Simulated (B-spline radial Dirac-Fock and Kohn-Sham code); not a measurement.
# Photoemission from Db³⁺ at 9990 eV, detector at θ = 60°, φ = 180°

System: Db³⁺ in the configuration [Rn] 5f14 6d2 (predicted ground configuration). Model: Dirac-Hartree-Slater photoionisation with a Latter tail; cross sections with all multipoles, angular parameters from the dipole term and its interference with E2. Program: a radial B-spline solver. Thresholds are orbital energies of the model. For linearly polarised light dσ/dΩ = σ/(4π) [1 + β P₂(cos θ) + (δ + γ cos²θ) sin θ cos φ], with θ from the polarisation vector and φ the angle between the beam and the projection of the electron momentum on the plane normal to the polarisation. The dipole factor is 1 + βP₂ and the non-dipole term is the rest of the bracket. Open shells are filled statistically over j.

Input of the calculation (task.json; shells as n, l, electrons):

```json
{"items": [{
  "Z": 105,
  "q": 3,
  "cfg": [[1, 0, 2], [2, 0, 2], [2, 1, 6], [3, 0, 2], [3, 1, 6], [3, 2, 10], [4, 0, 2], [4, 1, 6], [4, 2, 10], [4, 3, 14], [5, 0, 2], [5, 1, 6], [5, 2, 10], [5, 3, 14], [6, 0, 2], [6, 1, 6], [6, 2, 2]],
  "A": 268,
  "rrms": 5.9599,
  "do": "xps",
  "hv": [65.6, 71.1, 78.8, 87.3, 118.0, 134.0, 154.0, 170.0, 186.0, 201.0, 228.0, 555.0, 800, 1020.0, 1253.6, 1486.9, 1770.0, 1840.0, 1940.0, 2000, 2110.0, 2984.4, 3400.0, 4950.0, 5414.7, 5780.0, 9990.0, 12000, 15000]
}]}
```

Run with: `python xray2_run.py task.json out`

| subshell | threshold (eV) | σ (kb) | β | γ | δ | dipole factor | non-dipole term | dσ/dΩ (kb/sr) |
| --- | --- | --- | --- | --- | --- | --- | --- | --- |
| 3s | 8455.6 | 5.39 | 1.46 | 1.77 | 0.000 | 0.818 | -0.383 | 0.186 |
| 3p1/2 | 8026.6 | 8.23 | 1.30 | 0.64 | 0.042 | 0.838 | -0.174 | 0.434 |
| 3p3/2 | 6202.2 | 20.4 | 1.43 | -0.07 | 0.020 | 0.821 | -0.002 | 1.33 |
| 3d3/2 | 5518.6 | 21.5 | 1.22 | 0.16 | 0.127 | 0.848 | -0.145 | 1.20 |
| 3d5/2 | 5181.5 | 26.8 | 1.26 | 0.43 | 0.110 | 0.843 | -0.189 | 1.40 |
| 4s | 2353.4 | 1.95 | 1.59 | 0.44 | -0.013 | 0.802 | -0.084 | 0.111 |
| 4p1/2 | 2146.7 | 2.67 | 1.67 | 0.03 | -0.021 | 0.791 | +0.011 | 0.170 |
| 4p3/2 | 1638.2 | 5.63 | 1.69 | 0.00 | 0.026 | 0.789 | -0.023 | 0.343 |
| 4d3/2 | 1310.6 | 4.64 | 1.44 | 0.69 | 0.111 | 0.821 | -0.245 | 0.212 |
| 4d5/2 | 1222.8 | 5.82 | 1.32 | 0.87 | 0.104 | 0.835 | -0.279 | 0.257 |
| 4f5/2 | 790.1 | 1.31 | 0.95 | 1.49 | 0.319 | 0.881 | -0.598 | 0.0295 |
| 4f7/2 | 764.7 | 1.55 | 0.90 | 1.52 | 0.329 | 0.888 | -0.614 | 0.0338 |
| 5s | 591.7 | 0.600 | 1.61 | 0.26 | -0.014 | 0.799 | -0.045 | 0.0360 |
| 5p1/2 | 502.4 | 0.767 | 1.71 | 0.03 | -0.020 | 0.786 | +0.010 | 0.0486 |
| 5p3/2 | 364.0 | 1.51 | 1.73 | 0.06 | 0.027 | 0.784 | -0.036 | 0.0901 |
| 5d3/2 | 232.4 | 1.05 | 1.47 | 0.79 | 0.104 | 0.817 | -0.261 | 0.0466 |
| 5d5/2 | 212.1 | 1.30 | 1.32 | 0.95 | 0.101 | 0.835 | -0.293 | 0.0560 |
| 5f5/2 | 61.87 | 0.209 | 0.94 | 1.50 | 0.310 | 0.882 | -0.594 | 0.00480 |
| 5f7/2 | 58.27 | 0.242 | 0.89 | 1.53 | 0.321 | 0.889 | -0.610 | 0.00538 |
| 6s | 118.3 | 0.132 | 1.62 | 0.22 | -0.014 | 0.798 | -0.036 | 0.00801 |
| 6p1/2 | 89.23 | 0.146 | 1.72 | 0.04 | -0.020 | 0.785 | +0.008 | 0.00923 |
| 6p3/2 | 64.72 | 0.250 | 1.73 | 0.07 | 0.027 | 0.783 | -0.039 | 0.0148 |
| 6d3/2 | 32.72 | 0.0196 | 1.47 | 0.80 | 0.103 | 0.816 | -0.263 | 0.000864 |
| 6d5/2 | 30.87 | 0.0230 | 1.32 | 0.96 | 0.101 | 0.835 | -0.295 | 0.000988 |
